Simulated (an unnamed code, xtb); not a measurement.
C2H6KSn: which of two structures lies lower

Structure I: a doublet given by its coordinates. Structure II: a doublet given by its coordinates. Both are isolated molecules in the gas phase, relaxed with B3LYP-D3(BJ)/def2-SVP.

I (Å):

```xyz
10

C    -0.8993    1.6824    1.0626
C    -1.1245    1.0772   -0.3258
K    -2.7405   -1.1055    0.9814
Sn    0.0379   -0.9059   -0.8017
H    -1.3160    1.0656    1.8877
H    -1.3355    2.6926    1.1837
H     0.1766    1.7632    1.2897
H    -0.7025    1.7628   -1.0799
H    -2.2052    1.0384   -0.5756
H    -1.5811   -1.7515   -1.1984
```

Close contacts (Å): C1–C2 1.53, C1–K3 3.34, C2–K3 3.01, C2–Sn4 2.35, K3–Sn4 3.31, C1–H5 1.11, C1–H6 1.11, C1–H7 1.10, C2–H8 1.10, C2–H9 1.11, K3–H5 2.75, K3–H9 2.70, K3–H10 2.55, Sn4–H10 1.87.

II (Å):

```xyz
10

C    -0.0289   -1.0488    0.0940
C    -1.1070   -1.1892   -0.9802
K    -0.8047   -3.6324    1.8143
Sn   -2.6032   -2.9329   -0.9348
H    -0.4659   -0.9303    1.1072
H     0.6527   -1.9225    0.1042
H     0.6233   -0.1655   -0.0474
H    -0.6245   -1.2656   -1.9704
H    -1.7262   -0.2761   -1.0046
H    -1.1792   -4.1237   -0.6613
```

Close contacts (Å): C1–C2 1.53, C1–K3 3.20, C2–Sn4 2.30, K3–Sn4 3.36, C1–H5 1.11, C1–H6 1.11, C1–H7 1.11, C2–H8 1.10, C2–H9 1.10, K3–H5 2.81, K3–H6 2.82, K3–H10 2.55, Sn4–H10 1.88.

Energies in hartree; the thermal terms are from B3LYP-D3(BJ)/def2-SVP harmonic frequencies (ideal gas, rigid rotor, one conformer each, 298.15 K, 1 atm) and include the zero-point energy:

|  | I | II |
| --- | --- | --- |
| E, CCSD(T)/def2-SVP | −892.094284 | −892.094013 |
| E, MP2/def2-SVP | −892.028440 | −892.028173 |
| E, MP2/def2-TZVPP | −892.596584 | −892.596345 |
| zero-point energy | 0.068920 | 0.069212 |
| H(298 K) − E | 0.077073 | 0.077270 |
| G(298 K) − E | 0.034848 | 0.034817 |

Correct the CCSD(T) difference for the basis set by the MP2 change, then work out ΔE, ΔE₀, ΔH and ΔG for I → II in kcal/mol (1 Eh = 627.51 kcal/mol) and the equilibrium ratio [II]/[I].

1. Differences II − I: CCSD(T) +0.000271, MP2 in the small set +0.000267, MP2 in the large set +0.000239 Eh.
2. ΔE = +0.000271 + (+0.000239 − (+0.000267)) = +0.000243 Eh = +0.15 kcal/mol.
3. ΔE₀ = ΔE + ΔZPE = +0.000243 + (+0.000292) Eh = +0.34 kcal/mol.
4. ΔH = ΔE + (+0.000197) Eh = +0.28 kcal/mol.
5. ΔG = ΔE + (−0.000031) Eh = +0.13 kcal/mol, so ΔS = (ΔH − ΔG)/T = +2.0 J/(mol K).
6. kT = 0.9442 mEh, so K = [II]/[I] = exp(−ΔG/kT) = exp(−0.22) ≈ 0.8.

The two are too close for this level to say which is favoured. An error of 1 kcal/mol in ΔG would change K by a factor of 5.4. Mirror images and further conformers aren't counted.

Other levels gave ΔE = −0.2 (B3LYP-D3(BJ)/def2-SVP); −0.1 (HF/def2-SVP); +0.2 (MP2/def2-SVP); +0.2 (CCSD(T)/def2-SVP) kcal/mol. Open shells are spin-unrestricted. The correlated steps freeze 11 core orbitals; the filled d shell of Sn is correlated; the last core shell of K is correlated, in a basis made for valence electrons. Atoms past krypton carry core potentials in the def2 sets, without spin–orbit terms. Programs: unnamed code.

The unnamed code was a development build.
